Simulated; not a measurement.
Input (CCSD(T)/def2-SVPD):

Input:
```yaml
crystal:
  periodic: [false, false, false]
  atoms:
    - {symbol: Sb, position_ang: [0.01053139, 0.00269813, 0.58266342]}
    - {symbol: Cl, position_ang: [0.93192439, -1.47042764, -0.88433446]}
    - {symbol: Cl, position_ang: [-0.96351856, 1.46233327, -0.86365582]}
basis:
  gaussian:
    orbitals: def2-SVPD
total_charge: 1
magnetization: {spin_polarized: false}
correlation: {method: ccsd_t, electrons: outside_noble_gas}
output: {forces: true}
```

End of the output:

```
integrals: 0.09 GiB planned
905 factors; integrals over basis functions are off by at most 1.7e-4 eV
mean field: 0.35 GiB planned
mean field evaluation 1: about -31500.6563 eV, gradient 3.0e1 eV
mean field evaluation 2: about -31500.7546 eV, gradient 3.0e1 eV
mean field evaluation 4: about -31503.8760 eV, gradient 1.8e0 eV
mean field evaluation 8: about -31503.9163 eV, gradient 2.2e-1 eV
mean field evaluation 16: about -31500.6561 eV, gradient 3.0e1 eV
mean field -31503.91687439 eV, -1157.7475910121 hartree, gradient 2.4e-6 eV, S^2 0.000000; 0 other end points of the search recorded, 0 dependent functions left out
19 core orbitals not correlated
reference -31503.91687439 eV, -1157.7475910121 hartree; 9, 9 occupied and 58, 58 virtual orbitals, 905 factors
densities: 0.27 GiB planned
second order -9.96697370 eV of doubles, -0.00000000 eV of singles
coupled cluster: 0.20 GiB planned
cycle   1  -10.44371155 eV  change   -4.8e-1 eV  update   9.8e-2
cycle   2  -10.69589533 eV  change   -2.5e-1 eV  update   3.2e-2
cycle   3  -10.77850812 eV  change   -8.3e-2 eV  update   2.2e-2
cycle   4  -10.77195034 eV  change    6.6e-3 eV  update   6.9e-3
cycle   5  -10.76952370 eV  change    2.4e-3 eV  update   2.9e-3
cycle   6  -10.76983325 eV  change   -3.1e-4 eV  update   9.0e-4
cycle   7  -10.76989597 eV  change   -6.3e-5 eV  update   2.7e-4
cycle   8  -10.76995190 eV  change   -5.6e-5 eV  update   7.9e-5
cycle   9  -10.76994959 eV  change    2.3e-6 eV  update   2.7e-5
cycle  10  -10.76994106 eV  change    8.5e-6 eV  update   9.1e-6
cycle  11  -10.76994405 eV  change   -3.0e-6 eV  update   3.9e-6
perturbative correction -0.40790947 eV, -0.0149903966 hartree
the calculation of the forces begins
Total energy: -31515.09472792 eV, -1158.1583695525 hartree
Atom 0 at     0.010531     0.002698     0.582663 Å, force     0.019328     0.004952     1.069359 eV/Å
Atom 1 at     0.931924    -1.470428    -0.884334 Å, force     0.339942    -0.543410    -0.538494 eV/Å
Atom 2 at    -0.963519     1.462333    -0.863656 Å, force    -0.359270     0.538458    -0.530865 eV/Å
Dipole moment:     0.008468     0.002169     0.468494 e Å
```
